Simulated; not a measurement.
The uranium ion U70+, configuration [Ar] 3d4 (the NIST ground configuration).

Method: Dirac Kohn-Sham, PBE, spin-unpolarised, spherical densities, finite nucleus; open shells are shared between the two j in proportion to 2j + 1; Fermi nuclear charge, rms radius 5.8571 fm; computed with a radial shooting solver on a logarithmic mesh with Libxc functionals.

Energy parts (hartree):
| part | energy |
|---|---|
| total | -22672.1845 |
| kinetic | 28692.9887 |
| electron-nucleus | -53695.6722 |
| Hartree | 2603.3476 |
| exchange-correlation | -272.8487 |

Orbitals (lengths in bohr, moments of r in powers of bohr; r(90%) holds 90 % of the orbital's charge):
orbital  occ.  eigenvalue (hartree)  r(90%)  small-component weight
1s1/2       2             -4451.744  0.0253                1.27e-01
2s1/2       2             -990.3425  0.0889                3.03e-02
2p1/2       2             -964.4917  0.0769                3.04e-02
2p3/2       4             -822.2614  0.0902                2.58e-02
3s1/2       2             -376.9619   0.207                1.13e-02
3p1/2       2             -366.3924   0.198                1.13e-02
3p3/2       4             -329.9587   0.220                1.00e-02
3d3/2     1.6             -315.0234   0.194                9.80e-03
3d5/2     2.4             -307.2570   0.199                9.50e-03

The highest occupied level is 3d5/2 at -8360.9 eV. Summed over all electrons, <r^2> = 0.2926 bohr^2, which gives a Langevin (diamagnetic) susceptibility term of -0.232 x 10^-6 cm^3/mol.

Timing: the calculation behind this took 0.09 s (wall time) on one thread (processor not recorded).
